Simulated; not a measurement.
Values are calculated unless marked as measured or tabulated.
Dispersion coefficients C6 (hartree bohr^6) between ground-configuration atoms and ions, from the Casimir-Polder integral (3/pi) of alpha_A(iw) alpha_B(iw). Level of theory: non-relativistic Kohn-Sham, LDA (Slater exchange, Perdew-Wang correlation), spin-unpolarised, spherical densities, point nucleus (a radial shooting solver on a logarithmic mesh with Libxc functionals). Response by self-consistent Sternheimer equations with the Hartree and adiabatic LDA kernel. For heavy and open-shell atoms this level of theory can miss by tens of per cent.

C6,Bh,F2+,Rh+,P,Rh2+
Bh,1395,,,,
F2+,33.71,1.555,,,
Rh+,302.6,10.81,83.77,,
P,553.9,15.03,131.5,232.1,
Rh2+,189.4,7.688,56.58,83.80,39.18

Static polarisabilities (bohr^3): Bh ([Rn] 5f14 6d5 7s2) 100.4, F2+ ([He] 2s2 2p3) 1.178, Rh+ ([Kr] 4d8) 13.46, P ([Ne] 3s2 3p3) 30.54, Rh2+ ([Kr] 4d7) 7.382. The combination rule 2 Ca Cb / ((alpha_b/alpha_a) Ca + (alpha_a/alpha_b) Cb) gives 29.13 for F2+-Bh, against 33.71 from the integral.

Run times: 5 timed runs behind this took 0.13 to 3.8 s of wall time each (median 0.45 s), on one thread (processor not recorded).
